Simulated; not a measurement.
The numbers below are computed, except where a source is named.
Neutral curium inside a hard spherical wall (all orbitals vanish at R), configuration held at [Rn] 5f7 6d1 7s2 and not refilled when levels cross. Code: a radial shooting solver on a logarithmic mesh with Libxc functionals. Model: scalar-relativistic Kohn-Sham, PBE, spin-polarised, spherical densities, finite nucleus; open shells are filled with parallel spins first (spin-orbit coupling, left out, can overturn this in heavy ions); Fermi nuclear charge, rms radius 5.8153 fm. Eigenvalues in eV for spin up, with the zero of energy where the potential of the charges vanishes at infinity; a dash marks a level that is unbound or too diffuse for the functional's potential to be trusted. A positive occupied level is held by the wall or, in an anion where self-interaction has pushed it up, behind a barrier. The pressure on the wall is -dE/dV.

| R (bohr) | E (hartree) | kinetic (hartree) | e(6p) | e(5f) | e(7s) | e(6d) | e(7p, empty) | e(7d, empty) | pressure (GPa) |
|---|---|---|---|---|---|---|---|---|---|
| free | -31199.5153 | 37333.010 | -27.002 | -8.198 | -4.792 | -2.458 | -1.228 | - | 0 |
| 15 | -31199.5153 | 37333.010 | -26.999 | -8.195 | -4.790 | -2.456 | -1.214 | 1.118 | 0.000135 |
| 12 | -31199.5151 | 37333.013 | -26.974 | -8.170 | -4.772 | -2.434 | -1.134 | 1.871 | 0.00439 |
| 10 | -31199.5133 | 37333.030 | -26.865 | -8.059 | -4.690 | -2.337 | -0.897 | 3.046 | 0.0470 |
| 8 | -31199.5006 | 37333.121 | -26.402 | -7.589 | -4.300 | -1.920 | -0.031 | 5.794 | 0.531 |
| 7 | -31199.4757 | 37333.269 | -25.819 | -6.992 | -3.723 | -1.369 | 1.106 | 8.615 | 1.88 |
| 3.5 | -31197.5430 | 37341.717 | -14.738 | 5.389 | 20.072 | 13.411 | 37.971 | 66.467 | 547 |
| 3 | -31195.2217 | 37351.380 | -6.669 | 14.100 | 41.927 | 25.231 | 67.276 | 104.66 | 1860 |
| 2 | -31169.6826 | 37444.500 | 58.913 | 68.108 | 211.72 | 117.12 | 270.22 | 342.27 | 39600 |

Cost: 9 timed runs behind this took 0.39 to 0.49 s of wall time each (median 0.45 s), on one thread (processor not recorded).
